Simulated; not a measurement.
Exchange energies: the exact (Fock) value of the Kohn-Sham orbitals and density-functional approximations, in hartree. Species: Fr4+ [Hg] 6p3; Zn+ [Ar] 3d10 4s1; S+ [Ne] 3s2 3p3. All-electron calculation, non-relativistic Kohn-Sham, PBE, spin-polarised, spherical densities, point nucleus. Program: a radial shooting solver on a logarithmic mesh with Libxc functionals. Every spin shell is full or empty, so the densities are truly spherical. Functionals are evaluated on that one density, not self-consistently.

| functional | Fr4+ | Zn+ | S+ |
|---|---|---|---|
| exact | -393.276 | -69.3147 | -24.7588 |
| LDA | -378.69 | -65.378 | -22.785 |
| PBE | -391.79 | -69.246 | -24.623 |
| revPBE | -392.11 | -69.401 | -24.727 |
| PW91 | -393.29 | -69.550 | -24.726 |
| PW86 | -391.48 | -69.649 | -24.882 |
| OPTX | -400.95 | -70.018 | -24.770 |
| AM05 | -379.42 | -65.749 | -23.034 |
| B86b | -393.10 | -69.600 | -24.778 |
| G96 | -394.97 | -69.744 | -24.775 |
| APBE | -394.02 | -69.873 | -24.905 |
| revTPSS | -389.61 | -69.006 | -24.644 |
| Tao-Mo | -389.86 | -69.115 | -24.725 |
| TASK | -386.27 | -67.630 | -24.021 |
| MVS | -393.43 | -69.465 | -24.706 |

Timing: 3 timed runs behind this took 0.3 to 0.77 s of wall time each, on one thread (processor not recorded).
